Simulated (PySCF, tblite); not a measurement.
Isomers of C8H11 (doublet state). Calculated harmonic vibrations of the isolated species, GFN2-xTB (tblite), most abundant isotopes, no scaling. Errors from tens to a few hundred cm⁻¹ against measured bands are possible. One conformer each. Open shells enter through the occupations alone, without spin polarisation, and single modes of such species can be off by tens of per cent.

Electronic energies: B3LYP/pcH-1 single points on the GFN2-xTB geometries (PySCF, gas phase).

```tsv
SMILES	electronic energy, lowest = 0 (kJ/mol)
CCC1=[C]C=CCC1	2.1
C=[C]C(C)(C=C)C=C	110.7
CC(C)C1=CC=[C]C1	33.4
CCC1=CC=[C]CC1	0.0
C#C[C@@H]1C[C@@H]1[CH]CC	112.5
CC(C)C1=C[C]=CC1	32.4
CC(C)C1=[C]C=CC1	29.8
```

Problem. How do GFN2-xTB zero-point energies change the relative energies?

Solution. 
```csv
SMILES,ZPE (kJ/mol),of it from modes above 1550 cm⁻¹,electronic (kJ/mol),"with ZPE, lowest = 0 (kJ/mol)",lowest mode (cm⁻¹),rings
CCC1=CC=[C]CC1,426.8,217.4,0.0,0.0,58,1
CCC1=[C]C=CCC1,426.5,217.0,2.1,1.8,58,1
CC(C)C1=[C]C=CC1,424.2,218.4,29.8,27.2,14,1
CC(C)C1=C[C]=CC1,424.5,218.7,32.4,30.0,20,1
CC(C)C1=CC=[C]C1,424.8,218.9,33.4,31.5,27,1
C=[C]C(C)(C=C)C=C,409.7,231.9,110.7,93.5,22,0
C#C[C@@H]1C[C@@H]1[CH]CC,416.4,215.3,112.5,102.1,35,1
```

The zero-point energies span 17.1 kJ/mol, from `C=[C]C(C)(C=C)C=C` to `CCC1=CC=[C]CC1`. The order is unchanged.

Problem. And how do the electronic energies of GFN2-xTB itself compare?

Solution. `CCC1=CC=[C]CC1` 0.0; `CCC1=[C]C=CCC1` 3.3; `CC(C)C1=[C]C=CC1` 28.6; `CC(C)C1=C[C]=CC1` 27.7; `CC(C)C1=CC=[C]C1` 24.8; `C=[C]C(C)(C=C)C=C` 168.6; `C#C[C@@H]1C[C@@H]1[CH]CC` 90.1 kJ/mol, lowest = 0. Against the energies above, taken from the same isomer `CCC1=CC=[C]CC1`, the largest difference is 57.9 kJ/mol.

Problem. What do entropy and thermal enthalpy add at 298.15 K and 1 bar (rigid rotor, harmonic oscillator, one conformer each)?

Solution. 
```csv
SMILES,point group,symmetry number,S (J/(mol K)),H − H(0) (kJ/mol),ZPE + H − H(0) − TS (kJ/mol)
CCC1=CC=[C]CC1,C1,1,376.2,24.19,338.9
CCC1=[C]C=CCC1,C1,1,377.4,24.27,338.3
C#C[C@@H]1C[C@@H]1[CH]CC,C1,1,410.2,27.72,321.8
```

S holds R ln(2S + 1) for the spin.

Not tabulated: `CC(C)C1=[C]C=CC1` (lowest mode only 14 cm⁻¹); `CC(C)C1=C[C]=CC1` (lowest mode only 20 cm⁻¹); `CC(C)C1=CC=[C]C1` (point group not settled); `C=[C]C(C)(C=C)C=C` (lowest mode only 22 cm⁻¹).

Wall time of the runs with 19 atoms in the input: PySCF (7 runs), 79 s to 2.1 min each. They ran on one thread of various Arm Neoverse and Intel Xeon processors. The times give a sense of scale. The hosts were shared with other jobs.
